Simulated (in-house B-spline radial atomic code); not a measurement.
Whole-atom quantities along the 7-electron series, configuration [He] 2s2 2p3. Computed with a B-spline radial code for spherical atoms: non-relativistic Hartree-Fock, average of the configuration, point nuclei.

This level leaves out relativity, spin-orbit splitting included, which matters for heavy ions.

```
   ion    Z  E/Z² (Eh)  Σ<r²> (bohr²)  n(0)/Z³ (bohr⁻³)  Lamb diamagnetic shielding (ppm)  repulsion over attraction
 Np86+   93    -1.5784       0.022107           0.70536                           5287.23                   0.014355
 Pu87+   94    -1.5789       0.021625           0.70547                           5344.92                   0.014204
 Am88+   95    -1.5794       0.021159           0.70558                           5402.61                   0.014056
 Cm89+   96    -1.5799       0.020707           0.70569                            5460.3                   0.013911
 Bk90+   97          ?              ?                 ?                                 ?                          ?
 Cf91+   98          ?              ?                 ?                                 ?                          ?
 Es92+   99    -1.5812       0.019436             0.706                           5633.37                   0.013494
 Fm93+  100    -1.5817       0.019038            0.7061                           5691.06                    0.01336
 Md94+  101    -1.5821       0.018652            0.7062                           5748.74                   0.013229
 No95+  102    -1.5825       0.018278            0.7063                           5806.43                   0.013101
 Lr96+  103    -1.5829       0.017915           0.70639                           5864.12                   0.012975
 Rf97+  104          ?              ?                 ?                                 ?                          ?
 Db98+  105    -1.5837       0.017221           0.70658                            5979.5                    0.01273
 Sg99+  106    -1.5841       0.016889           0.70667                           6037.19                   0.012611
Bh100+  107    -1.5845       0.016567           0.70676                           6094.88                   0.012495
Hs101+  108    -1.5848       0.016253           0.70684                           6152.57                    0.01238
```

Task: Fill in the row of Bk90+.

Result: E/Z² (Eh): -1.5803; Σ<r²> (bohr²): 0.02027; n(0)/Z³ (bohr⁻³): 0.7058; Lamb diamagnetic shielding (ppm): 5517.99; repulsion over attraction: 0.013769.

Task: Fill in the row of Cf91+.

Result: E/Z² (Eh): -1.5808; Σ<r²> (bohr²): 0.019846; n(0)/Z³ (bohr⁻³): 0.7059; Lamb diamagnetic shielding (ppm): 5575.68; repulsion over attraction: 0.01363.

Task: Fill in the row of Rf97+.

Result: E/Z² (Eh): -1.5833; Σ<r²> (bohr²): 0.017563; n(0)/Z³ (bohr⁻³): 0.70649; Lamb diamagnetic shielding (ppm): 5921.81; repulsion over attraction: 0.012851.

Task: With what power of Z does the column «Σ<r²> (bohr²)» change over this range?

Result: A fit of the logarithm of its size against log Z from Z = 93 to 108 has slope -2.06. Unscreened non-relativistic hydrogenic orbitals would give -2.

Run times: 16 timed runs behind this needed 0.02 to 0.04 s of wall time each (median 0.03 s), on one thread (processor not recorded).
